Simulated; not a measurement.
Species: Bh I. Configuration: [Rn] 5f14 6d7 (not the ground configuration).

Method: scalar-relativistic Kohn-Sham, SCAN, spin-polarised, spherical densities, finite nucleus; open shells are filled with parallel spins first (spin-orbit coupling, left out, can overturn this in heavy ions); meta-GGA in the generalised Kohn-Sham scheme; Fermi nuclear charge, rms radius 5.97 fm (estimated from 0.836 A^(1/3) + 0.57 fm); computed with a radial shooting solver on a logarithmic mesh with Libxc functionals.

Energy parts (eV):
| part | energy |
|---|---|
| total | -1128885.82 |
| kinetic | 1439905.65 |
| electron-nucleus | -2960300.77 |
| Hartree | 408558.50 |
| exchange-correlation | -17049.20 |

Orbitals (lengths in bohr, moments of r in powers of bohr; r(max) is where P^2 peaks):
orbital  occ.  eigenvalue (eV)    r(max)
1s up       1        -170027.5  0.005937
1s down     1        -170027.5  0.005937
2s up       1        -33891.15   0.03745
2s down     1        -33891.11   0.03745
2p up       3        -26260.15   0.03388
2p down     3        -26260.11   0.03388
3s up       1        -8976.270    0.1076
3s down     1        -8976.256    0.1076
3p up       3        -6919.992    0.1146
3p down     3        -6919.974    0.1146
3d up       5        -5542.446   0.09472
3d down     5        -5542.410   0.09473
4s up       1        -2498.616    0.2386
4s down     1        -2498.553    0.2386
4p up       3        -1830.596    0.2629
4p down     3        -1830.551    0.2629
4d up       5        -1303.317    0.2655
4d down     5        -1303.261    0.2655
4f up       7        -796.3924    0.2253
4f down     7        -796.3340    0.2253
5s up       1        -611.4116    0.4793
5s down     1        -611.2216    0.4793
5p up       3        -393.5030    0.5435
5p down     3        -393.3644    0.5436
5d up       5        -205.7418    0.5995
5d down     5        -205.6115    0.5996
5f up       7         -33.9642    0.6843
5f down     7         -33.6289    0.6839
6s up       1         -94.4419    0.9791
6s down     1         -93.6844    0.9785
6p up       3         -41.8940     1.194
6p down     3         -40.8831     1.192
6d up       5          -3.8996     1.704
6d down     2          -2.3390     1.679

The highest occupied level is 6d down at -2.339 eV. The electron density at the nucleus is 2.565e+07 e/bohr^3 (large components only). The spin density at the nucleus is -46.53 e/bohr^3 (1s -0.73, 2s -1.12, 3s 0.74, 4s 6.37, 5s 2.63, 6s -54.42). Spin moment in Bohr magnetons: 3. Summed over all electrons, <r^2> = 82.52 bohr^2, which gives a Langevin (diamagnetic) susceptibility term of -65.4 x 10^-6 cm^3/mol. The density falls to 0.001 e/bohr^3 at r = 4.65 bohr.

The run behind this took 0.31 s of wall time on one thread (processor not recorded).
